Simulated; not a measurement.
`C=C(F)BC` + `C=N` → `C=NBC` + `C=CF`  (ligand exchange at a B–C bond)

Gas-phase electronic energies from the program, PBE0-D4/def2-TZVP geometries. CBS: MP2 limit from def2 TZ/QZ plus the TZ coupled-cluster correction, frozen cores. This one scheme is used for every species. Functionals use def2-TZVPP. One conformer a species, not always the lowest.

CCSD(T)/CBS gives -0.85 eV.

Task: Another level gave -0.96 eV. Which?
A. revPBE-D4/def2-TZVPP
B. B97M-V/def2-TZVPP
C. LDA (SPW92)/def2-TZVPP
D. SCS-MP2/def2-TZVPP

Result: A. revPBE-D4 -0.96, LDA (SPW92) -1.15, B97M-V -0.92, SCS-MP2/def2-TZVPP -0.85 eV.

Largest T1 diagnostic among the species: 0.014.

From r2SCAN to r2SCAN0 (25 % exact exchange), in def2-TZVPP and without D4, ΔE moves by +0.04 eV. Leaving LDA and LC-ωPBE aside and taking each functional with its dispersion term where it has one, the values, not all of them listed here, spread over 0.15 eV, from PBE-D4 to ωB97X-V. LDA lies −0.12 eV from PBE without D4. At CCSD(T), def2-SVP lies −0.15 eV from the extrapolated value and def2-TZVPP +0.00 eV.

CCSD(T)/CBS has its own doubt, a few kJ/mol and more with outer-core shells, so smaller differences from it don't rank the levels.

Wall times of runs on species here (5 to 11 atoms): revPBE-D4/def2-TZVPP single point (4 runs), 0.9 to 1.1 s each; PBE0-D4/def2-TZVP vibrational analysis (4 runs), 11 to 61 s each. They ran on 2 to 4 threads of Intel Xeon 6975P-C (where recorded). Some hosts were shared, and the program was a development build.
